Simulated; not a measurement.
Lv, configuration [Rn] 5f14 6d10 7s2 7p4 (a chosen configuration; the ground configuration is not known).

Method: scalar-relativistic Kohn-Sham, PBE, spin-polarised, spherical densities, finite nucleus; open shells are filled with parallel spins first (spin-orbit coupling, left out, can overturn this in heavy ions); Fermi nuclear charge, rms radius 6.12 fm (estimated from 0.836 A^(1/3) + 0.57 fm); computed with a radial shooting solver on a logarithmic mesh with Libxc functionals.

Energy parts (hartree):
| part | energy |
|---|---|
| total | -51645.1939 |
| kinetic | 70715.0768 |
| electron-nucleus | -139737.0391 |
| Hartree | 18107.7194 |
| exchange-correlation | -730.9510 |

Orbitals (lengths in bohr, moments of r in powers of bohr; r(90%) holds 90 % of the orbital's charge):
orbital  occ.  eigenvalue (hartree)       <r>  r(90%)   <1/r>
1s up       1             -7790.744  0.009133  0.0176   206.4
1s down     1             -7790.744  0.009133  0.0176   206.4
2s up       1             -1615.627   0.03842  0.0611   48.67
2s down     1             -1615.627   0.03842  0.0611   48.67
2p up       3             -1180.226   0.03966  0.0654   32.97
2p down     3             -1180.226   0.03966  0.0654   32.97
3s up       1             -437.1274    0.1009   0.149   17.13
3s down     1             -437.1270    0.1009   0.149   17.13
3p up       3             -321.5876    0.1118   0.168   12.93
3p down     3             -321.5873    0.1118   0.168   12.93
3d up       5             -256.7151    0.1037   0.160   11.54
3d down     5             -256.7148    0.1037   0.160   11.54
4s up       1             -127.4387    0.2150   0.308   7.454
4s down     1             -127.4382    0.2150   0.308   7.454
4p up       3             -90.12367    0.2447   0.352   5.903
4p down     3             -90.12315    0.2447   0.352   5.903
4d up       5             -65.48784    0.2530   0.372   5.256
4d down     5             -65.48731    0.2530   0.372   5.256
4f up       7             -43.32223    0.2392   0.363   4.881
4f down     7             -43.32173    0.2392   0.363   4.881
5s up       1             -34.49741    0.4216   0.592   3.544
5s down     1             -34.49645    0.4216   0.592   3.544
5p up       3             -21.96363    0.4928   0.696   2.843
5p down     3             -21.96276    0.4928   0.696   2.843
5d up       5             -12.86007    0.5529   0.794   2.435
5d down     5             -12.85897    0.5529   0.794   2.435
6s up       1              -7.01649    0.8412    1.18   1.650
6s down     1              -7.01397    0.8412    1.18   1.650
5f up       7              -4.62309    0.6399   0.954   2.020
5f down     7              -4.62158    0.6399   0.954   2.020
6p up       3              -3.46687     1.050    1.49   1.263
6p down     3              -3.46471     1.050    1.48   1.263
6d up       5              -0.97143     1.410    2.07  0.9198
6d down     5              -0.96303     1.400    2.05  0.9250
7s up       1              -0.79942     1.965    2.82  0.6565
7s down     1              -0.77243     1.947    2.79  0.6643
7p up       3              -0.20767     3.020    4.50  0.4156
7p down     1              -0.16738     3.076    4.64  0.4114

The highest occupied level is 7p down at -4.555 eV. The density falls to 0.001 e/bohr^3 at r = 4.90 bohr. Summed over all electrons, <r^2> = 96.78 bohr^2, which gives a Langevin (diamagnetic) susceptibility term of -76.6 x 10^-6 cm^3/mol. The electron density at the nucleus is 5.917e+07 e/bohr^3 (large components only). Spin moment in Bohr magnetons: 2.

Cost: the run behind this took 0.3 s on one thread (processor not recorded).
